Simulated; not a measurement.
`CO[SiH](Cl)[GeH3]` + `[NH2][Zn][OH]` → `C[O][Zn][NH2]` + `O[SiH](Cl)[GeH3]`  (substitution at a C–O bond)

Program: an electronic-structure code. Geometries: PBE0-D4/def2-TZVP. ΔE: electronic, gas phase. CCSD(T)/CBS adds triple-zeta CCSD(T) − MP2 to the extrapolated MP2 energy (def2 sets, frozen cores). Functionals use def2-TZVPP. For Ge outer-core shells are correlated without core-valence functions, which leaves a few kJ/mol of doubt a bond. Scalar relativity is left out up to krypton. One conformer a species, not always the lowest.

| level | ΔE (kJ/mol) |
| --- | --- |
| PBE | 1.4 |
| MP2/def2-TZVPP | 7.8 |
| SCS-MP2/def2-QZVPP | 7.6 |
| HF/CBS(def2) | 2.8 |

Problem. What does CCSD(T)/CBS give? (Best estimate.)

Solution. Computed: +7.5 kJ/mol. The listed levels differ from it by -6.1, 0.3, 0.1, -4.7 kJ/mol.

Largest T1 diagnostic among the species: 0.017.

The D4 term adds +3.4 kJ/mol with B3LYP and +2.1 kJ/mol with PBE0; it sums over pairs of atoms, weighted by their polarisabilities, and B3LYP, whose exchange is more repulsive, gets the larger term. In def2-TZVPP, CCSD(T) changes the Hartree–Fock value by +4.1 kJ/mol (the triples alone add +0.4 kJ/mol) and MP2 changes it by +5.5 kJ/mol.

B3LYP here is the variant with VWN-RPA as its local correlation; programs differ in this.

CCSD(T)/CBS has its own doubt, a few kJ/mol and more with outer-core shells, so smaller differences from it don't rank the levels.

Wall-clock times of runs on species here (6 to 12 atoms): PBE0-D4/def2-TZVPP single point (4 runs), 0.9 to 13 s each on 2 to 4 threads; CCSD(T)/def2-TZVPP single point (2 runs), 6.5 s to 2 min each on 2 to 4 threads, plus one NVIDIA H100 GPU for one of the runs. They ran on AMD EPYC 9R45 or Arm Neoverse V1 (where recorded). Some hosts and some GPUs were shared, and the program was a development build.
